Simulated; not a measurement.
The numbers below are computed, except where a source is named.
Md81+, 20 electrons, occupied as [Ar] 3d2. Code: a radial shooting solver on a logarithmic mesh with Libxc functionals. Model: scalar-relativistic Kohn-Sham, LDA (Slater exchange, VWN5 correlation), spin-polarised, spherical densities, finite nucleus; open shells are filled with parallel spins first (spin-orbit coupling, left out, can overturn this in heavy ions); Fermi nuclear charge, rms radius 5.89 fm (estimated from 0.836 A^(1/3) + 0.57 fm).

Normalised radial functions P(r) = r R(r), r in bohr:

r            3p up  3p down
0.0005558   0.0130   0.0130
0.0007009   0.0188   0.0187
0.0008839   0.0270   0.0269
0.001115    0.0387   0.0387
0.001406    0.0556   0.0555
0.001773    0.0796   0.0795
0.002236    0.1137   0.1135
0.00282     0.1618   0.1616
0.003556    0.2290   0.2288
0.004485    0.3219   0.3216
0.005656    0.4480   0.4475
0.007132    0.6147   0.6140
0.008995    0.8277   0.8268
0.01134     1.0862   1.0850
0.01431     1.3766   1.3751
0.01804     1.6629   1.6609
0.02275     1.8770   1.8746
0.02869     1.9150   1.9124
0.03618     1.6503   1.6477
0.04563     0.9777   0.9755
0.05755    -0.1070  -0.1083
0.072      -1.3746  -1.3743
0.0908     -2.5384  -2.5368
0.1145     -3.0995  -3.0980
0.1444     -2.8226  -2.8230
0.1821     -1.9242  -1.9264
0.2297     -0.9461  -0.9484
0.2896     -0.3147  -0.3160
0.3653     -0.0648  -0.0652
0.4606     -0.0073  -0.0074
0.5809     -0.0004  -0.0004
0.7326     0.0000  0.0000

3p up: eigenvalue -12091.6 eV, 1 radial node at r = 0.0564 bohr, <r> = 0.127 bohr, 90 % of the charge inside 0.188 bohr. 3p down: eigenvalue -12072.6 eV, 1 radial node at r = 0.0564 bohr, <r> = 0.127 bohr, 90 % of the charge inside 0.189 bohr.

The run behind this took 0.14 s of wall time on one thread (processor not recorded).
